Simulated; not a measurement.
Zr+, 39 electrons, occupied as [Kr] 4d2 5s1.

Calculated with a radial shooting solver on a logarithmic mesh with Libxc functionals: scalar-relativistic Kohn-Sham, BLYP, spin-polarised, spherical densities, finite nucleus; open shells are filled with parallel spins first (spin-orbit coupling, left out, can overturn this in heavy ions); Fermi nuclear charge, rms radius 4.2694 fm.

Energy parts (eV):
| part | energy |
|---|---|
| total | -97927.718 |
| kinetic | 100693.862 |
| electron-nucleus | -235527.128 |
| Hartree | 40015.526 |
| exchange-correlation | -3109.978 |

Orbitals (lengths in bohr, moments of r in powers of bohr; <r^-3> diverges for s and p1/2; r(max) is where P^2 peaks):
orbital  occ.  eigenvalue (eV)   r(max)     <r^2>  <r^-3>
1s up       1        -17834.74  0.02414  0.001853       -
1s down     1        -17834.73  0.02414  0.001853       -
2s up       1        -2476.749   0.1370   0.03117       -
2s down     1        -2476.582   0.1370   0.03117       -
2p up       3        -2209.679   0.1094   0.02454    2155
2p down     3        -2209.552   0.1094   0.02454    2155
3s up       1        -410.9633   0.4082    0.2412       -
3s down     1        -410.8515   0.4082    0.2412       -
3p up       3        -323.9944   0.4022    0.2491   346.4
3p down     3        -323.8725   0.4022    0.2491   346.4
3d up       5        -181.1780   0.3471    0.2480   45.06
3d down     5        -181.0051   0.3472    0.2478   45.06
4s up       1         -61.3441    1.078     1.673       -
4s down     1         -60.3100    1.075     1.660       -
4p up       3         -39.3463    1.180     2.159   45.07
4p down     3         -38.1694    1.175     2.138   45.79
5s up       1         -10.3765    2.965     12.74       -
4d up       2         -10.3737    1.598     5.546   2.588
4d down     0          -8.9794    1.584     5.653   2.617
5p up       0          -6.5063    3.622     19.74   4.516

The highest occupied level is 4d up at -10.374 eV. Spin moment in Bohr magnetons: 3. For comparison, the ionisation energy in NIST's Atomic Spectra Database is 13.130 eV (measured). In exact Kohn-Sham theory the highest level is minus the ionisation energy, but local and semilocal functionals leave it too shallow, through self-interaction and a potential that decays too fast; potentials with the right tail come closer.

Time and hardware: the run behind this took 0.27 s of wall time on one thread (processor not recorded).
